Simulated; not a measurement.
Reaction (formal exchange of groups at the Sn–O bond): `[F][SnH2][O]C(F)(F)F` + `C=CCN` → `[NH2][SnH2][F]` + `C=CCOC(F)(F)F`

Program: an electronic-structure code. Geometries: PBE0-D4/def2-TZVP. ΔE: electronic, gas phase. CBS: MP2 limit from def2 TZ/QZ plus the TZ coupled-cluster correction, frozen cores. DFT in def2-TZVPP. def2 core potentials past Kr. For Sn outer-core shells are correlated without core-valence functions, which leaves a few kJ/mol of doubt a bond. One conformer a species, not always the lowest.

`[F][SnH2][O]C(F)(F)F`:

```xyz
9

F     1.171   -2.335    0.091
Sn    0.911   -0.668    0.977
O    -0.845   -0.046    0.282
C    -0.958    0.705   -0.794
F    -0.684    2.001   -0.544
F    -2.190    0.649   -1.287
F    -0.107    0.331   -1.777
H     0.573   -1.019    2.592
H     2.129    0.382    0.460
```

`C=CCN`:

Cartesian coordinates in Å:
```
C 0.949 -0.479 1.528
C -0.095 -0.149 0.783
C -0.142 -0.222 -0.707
N -0.503 1.072 -1.279
H 0.916 -0.425 2.610
H 1.878 -0.817 1.080
H -1.009 0.191 1.270
H -0.837 -1.031 -0.991
H 0.845 -0.505 -1.084
H -0.595 0.996 -2.284
H -1.405 1.369 -0.926
```

`[NH2][SnH2][F]`:

```xyz
7

N     0.052    1.290    0.034
Sn    0.269   -0.701    0.022
F    -1.462   -1.526   -0.231
H    -0.289    1.684   -0.832
H    -0.512    1.650    0.793
H     0.775   -1.228    1.554
H     1.167   -1.167   -1.340
```

`C=CCOC(F)(F)F`:

Z-matrix (Å, degrees):
```
C
C 1 1.490
O 1 1.438 2 113.6
H 1 1.092 2 111.3 3 124.5
H 1 1.092 2 110.6 3 -115.1
C 2 1.324 1 123.1 3 -131.7
H 2 1.087 1 116.1 3 50.3
C 3 1.336 1 117.5 2 73.2
H 6 1.083 2 121.6 1 -177.0
H 6 1.086 2 121.4 1 2.8
F 8 1.339 3 113.2 1 -70.6
F 8 1.341 3 112.8 1 50.4
F 8 1.325 3 108.0 1 170.0
```

```
          level  ΔE (kJ/mol)
         B2PLYP         31.7
CCSD/def2-TZVPP         30.9
```

Problem. What does CCSD(T)/CBS give? (Best estimate.)

Solution. The program gave: +32.4 kJ/mol. The listed levels differ from it by -0.7, -1.5 kJ/mol.

Largest T1 diagnostic among the species: 0.013.

In def2-TZVPP, CCSD(T) changes the Hartree–Fock value by −5.4 kJ/mol (the triples alone add −1.2 kJ/mol) and MP2 changes it by −4.5 kJ/mol.

CCSD(T)/CBS has its own doubt, a few kJ/mol and more with outer-core shells, so smaller differences from it don't rank the levels.

Wall times of runs on species here (7 to 13 atoms): PBE0-D4/def2-TZVPP single point (4 runs), 1.6 to 6.5 s each on 2 threads, plus one NVIDIA H100 GPU for one of the runs; CCSD(T)/def2-TZVPP single point (4 runs), 2.6 to 61 s each on 2 threads, plus one NVIDIA H100 GPU for 3 of the runs; PBE0-D4/def2-TZVP relaxation (4 runs), 14 s to 2.4 min each on 2 threads, plus one NVIDIA H100 GPU for 2 of the runs; PBE0-D4/def2-TZVP vibrational analysis, 86 s on 2 threads. The processor was AMD EPYC 7R13 (where recorded). Some hosts and some GPUs were shared, so the times are rough. The program was a development build.
